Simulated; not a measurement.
Species: the meitnerium ion Mt80+. Configuration: [Ar] 3d10 4s1 (the NIST ground configuration).

Calculated with a radial shooting solver on a logarithmic mesh with Libxc functionals: scalar-relativistic Kohn-Sham, BLYP, spin-polarised, spherical densities, finite nucleus; open shells are filled with parallel spins first (spin-orbit coupling, left out, can overturn this in heavy ions); Fermi nuclear charge, rms radius 6.02 fm (estimated from 0.836 A^(1/3) + 0.57 fm).

Energy parts (eV):
part                       energy
total                 -1006082.08
kinetic                1347386.39
electron-nucleus      -2470465.37
Hartree                 128207.53
exchange-correlation    -11210.62

Orbitals (lengths in bohr, moments of r in powers of bohr; r(max) is where P^2 peaks; r(90%) holds 90 % of the orbital's charge):
| orbital | occ. | eigenvalue (eV) | r(90%) | <1/r> | r(max) |
|---|---|---|---|---|---|
| 1s up | 1 | -184491.9 | 0.0196 | 174.5 | 0.005669 |
| 1s down | 1 | -184488.9 | 0.0196 | 174.5 | 0.005669 |
| 2s up | 1 | -41732.78 | 0.0683 | 41.32 | 0.03614 |
| 2s down | 1 | -41731.04 | 0.0683 | 41.32 | 0.03614 |
| 2p up | 3 | -33342.23 | 0.0706 | 30.31 | 0.03298 |
| 2p down | 3 | -33340.65 | 0.0706 | 30.31 | 0.03298 |
| 3s up | 1 | -15104.26 | 0.163 | 15.11 | 0.1033 |
| 3s down | 1 | -15101.70 | 0.163 | 15.11 | 0.1033 |
| 3p up | 3 | -12811.79 | 0.177 | 12.13 | 0.1103 |
| 3p down | 3 | -12808.81 | 0.177 | 12.14 | 0.1103 |
| 3d up | 5 | -11412.38 | 0.166 | 10.97 | 0.09063 |
| 3d down | 5 | -11409.70 | 0.166 | 10.98 | 0.09063 |
| 4s up | 1 | -7545.993 | 0.310 | 7.366 | 0.2173 |
| 4s down | 0 | -7533.984 | 0.310 | 7.361 | 0.2172 |
| 4p up | 0 | -6682.250 | 0.335 | 6.266 | 0.2351 |
| 4p down | 0 | -6671.979 | 0.336 | 6.250 | 0.2351 |
| 5s down | 0 | -4551.684 | 0.510 | 4.266 | 0.3828 |
| 5s up | 0 | -4512.247 | 0.505 | 4.352 | 0.3789 |

The highest occupied level is 4s up at -7546.0 eV. For comparison, the ionisation energy in NIST's Atomic Spectra Database is 7550 eV (theoretical). In exact Kohn-Sham theory the highest level is minus the ionisation energy, but local and semilocal functionals leave it too shallow, through self-interaction and a potential that decays too fast; potentials with the right tail come closer. Spin moment in Bohr magnetons: 1. The spin density at the nucleus is 193340 e/bohr^3 (1s 536, 2s 158, 3s -65, 4s 192711).

Run time: the run behind this took 0.22 s (wall time) on one thread (processor not recorded).
